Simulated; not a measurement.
Reaction: BPH6 (SMILES B.P) → BPH6 (parent SMILES B.P, triplet)
Each species at its own B3LYP-D3(BJ)/def2-TZVP minimum. The singlet is the bound adduct phosphine-borane, H3B-PH3 (C3v), not two separate molecules; the triplet has relaxed to a structure of Cs symmetry.

Total energies in hartree. Open shells are spin-unrestricted; no spin-orbit coupling. Cores are frozen in correlated methods. No relativity. The UHF reference of H6BP (parent SMILES B.P, triplet) is spin-contaminated (<S^2> up to 0.04 over the pure value in the sets run). The spin of H6BP (parent SMILES B.P, triplet) was assumed, and the state is the lowest solution found for it.

```csv
species,HF/cc-pV(T+d)Z,CCSD(T)/cc-pV(T+d)Z,HF/cc-pV(Q+d)Z,CCSD(T)/cc-pV(Q+d)Z,CCSD(T)/cc-pV(D+d)Z,CCSDT(Q)/cc-pV(D+d)Z
1: BPH6 (SMILES B.P),-368.90864,-369.27067,-368.91444,-369.29370,-369.18660,-369.18799
"2: BPH6 (parent SMILES B.P, triplet)",-368.77190,-369.12051,-368.77770,-369.14285,-369.03687,-369.03861
```

### Question
Work out the adiabatic triplet-singlet gap (electronic) in kcal/mol: take Hartree-Fock from cc-pV(Q+d)Z, extrapolate the CCSD(T) correlation energy as X^-3 (X = 3, 4), and add CCSDT(Q) - CCSD(T) in cc-pV(D+d)Z. 1 hartree = 627.51 kcal/mol.

### Answer

Species 1: correlation (64·(-0.37926) - 27·(-0.36203))/37 = -0.39183; step -0.00139; E1 = -368.91444 + (-0.39183) + (-0.00139) = -369.30766
Species 2: correlation (64·(-0.36515) - 27·(-0.34861))/37 = -0.37722; step -0.00174; E2 = -368.77770 + (-0.37722) + (-0.00174) = -369.15666
-1·E1 +1·E2 = 0.15100 hartree = 94.8 kcal/mol.
